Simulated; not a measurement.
Program: an electronic-structure code.

input.yaml

```yaml
crystal:
  lattice:
    - [7.67918, 0.0, 0.0]
    - [3.83959, 6.650365, 0.0]
    - [0.0, 0.0, 20.578765]
  atoms:
    - { symbol: H, position: [0.1666667, 0.1666667, 0.0485938] }
    - { symbol: H, position: [0.6666667, 0.1666667, 0.0485938] }
    - { symbol: H, position: [0.1666667, 0.6666667, 0.0485938] }
    - { symbol: H, position: [0.6666667, 0.6666667, 0.0485938] }
    - { symbol: Si, position: [0.1666667, 0.1666667, 0.1214845] }
    - { symbol: Si, position: [0.6666667, 0.1666667, 0.1214845] }
    - { symbol: Si, position: [0.1666667, 0.6666667, 0.1214845] }
    - { symbol: Si, position: [0.6666667, 0.6666667, 0.1214845] }
    - { symbol: Si, position: [-0.16728348, 0.33384597, 0.15912384] }
    - { symbol: Si, position: [0.33371626, 0.33338549, 0.15798691] }
    - { symbol: Si, position: [-0.16695382, 0.83333441, 0.15813394] }
    - { symbol: Si, position: [0.33387865, 0.83274166, 0.15746172] }
    - { symbol: Si, position: [-0.1581702, 0.32673111, 0.27398357] }
    - { symbol: Si, position: [0.33520605, 0.32876895, 0.27207992] }
    - { symbol: Si, position: [-0.16424464, 0.83267636, 0.27203433] }
    - { symbol: Si, position: [0.33346491, 0.83220231, 0.27107883] }
    - { symbol: Si, position: [0.0039898, -0.00534677, 0.30947885], spin: 0.24 }
    - { symbol: Si, position: [0.50238838, -0.00460752, 0.30886292] }
    - { symbol: Si, position: [0.00264148, 0.50076993, 0.30975157] }
    - { symbol: Si, position: [0.50377504, 0.49659137, 0.30599413] }
    - { symbol: Cl, position: [0.49149187, 0.00074155, 0.40921513] }
    - { symbol: Cl, position: [0.00213229, 0.51010969, 0.41010107] }
    - { symbol: Cl, position: [0.46419314, 0.54050371, 0.41028888] }
    - { symbol: Al, position: [0.66856355, 0.33040751, 0.50308315] }
    - { symbol: Cl, position: [0.91900069, 0.08143395, 0.45824819] }
    - { symbol: Cl, position: [0.72211314, 0.54431704, 0.54823204] }
    - { symbol: Cl, position: [0.45270627, 0.27679118, 0.54672824] }
magnetization:
  spin_polarized: true
basis:
  ecutwfc: 420.0
kpoints:
  mp_grid: { grid: [2, 2, 1] }
hamiltonian:
  xc: pbe
  dispersion: d3bj
  pseudopotentials: { kind: paw, paw: { folder: soft_1 } }
scf:
  occupations: { method: gaussian, width: 0.02 }
  lower_state_search: "off"
neb:
  images: 7
  f_tol: 0.05
  initial_path: idpp
  max_iterations: 33
  spring: 1.0
  constraints: [{ sites: [0, 1, 2, 3, 4, 5, 6, 7] }]
  final_atoms:
    - { symbol: H, position: [0.16666666, 0.16666666, 0.04859378] }
    - { symbol: H, position: [0.66666664, 0.16666666, 0.04859378] }
    - { symbol: H, position: [0.16666666, 0.66666663, 0.04859378] }
    - { symbol: H, position: [0.66666664, 0.66666663, 0.04859378] }
    - { symbol: Si, position: [0.16666666, 0.16666666, 0.12148445] }
    - { symbol: Si, position: [0.66666664, 0.16666666, 0.12148445] }
    - { symbol: Si, position: [0.16666666, 0.66666663, 0.12148445] }
    - { symbol: Si, position: [0.66666664, 0.66666663, 0.12148445] }
    - { symbol: Si, position: [-0.16643492, 0.33288331, 0.16015447] }
    - { symbol: Si, position: [0.33332587, 0.33334013, 0.15872419] }
    - { symbol: Si, position: [-0.16644522, 0.83356059, 0.16015677] }
    - { symbol: Si, position: [0.33287889, 0.8335568, 0.16016729] }
    - { symbol: Si, position: [-0.15614984, 0.31242726, 0.27377315] }
    - { symbol: Si, position: [0.33338214, 0.3333155, 0.27211715] }
    - { symbol: Si, position: [-0.15622147, 0.84378786, 0.27377565] }
    - { symbol: Si, position: [0.3124903, 0.84373214, 0.27378853] }
    - { symbol: Si, position: [1.83e-05, -9.81e-06, 0.33477369] }
    - { symbol: Si, position: [0.50293722, -0.00588172, 0.30860135] }
    - { symbol: Si, position: [-0.00582487, 0.50295169, 0.30858435] }
    - { symbol: Si, position: [0.50302189, 0.50288008, 0.30859531] }
    - { symbol: Cl, position: [0.5006239, -0.00152568, 0.40885378] }
    - { symbol: Cl, position: [-0.0015703, 0.50096389, 0.40883544] }
    - { symbol: Cl, position: [0.687577, 0.15544364, 0.53847056] }
    - { symbol: Al, position: [0.99961279, 0.00021519, 0.52948374] }
    - { symbol: Cl, position: [0.50099779, 0.50057291, 0.40884974] }
    - { symbol: Cl, position: [1.15487189, 0.15702019, 0.53833666] }
    - { symbol: Cl, position: [1.15642993, -0.31184969, 0.53833087] }
  order_check: true
```

Run as:

```bash
$ dft run input.yaml --threads 4 --pin off --max-ram 10240MiB --backend cpu --events-out ev --progress --plain --runs-dir out
```

What happens?

The program refused the input.

```
Error: 4 input errors — fix all and re-run
  1. invalid value for `neb.final_atoms`: atom 4 component z is constrained but differs between the endpoints (Δ = -1.029e-6 Å) — what is held must be identical in both
  2. invalid value for `neb.final_atoms`: atom 5 component z is constrained but differs between the endpoints (Δ = -1.029e-6 Å) — what is held must be identical in both
  3. invalid value for `neb.final_atoms`: atom 6 component z is constrained but differs between the endpoints (Δ = -1.029e-6 Å) — what is held must be identical in both
  4. invalid value for `neb.final_atoms`: atom 7 component z is constrained but differs between the endpoints (Δ = -1.029e-6 Å) — what is held must be identical in both
```
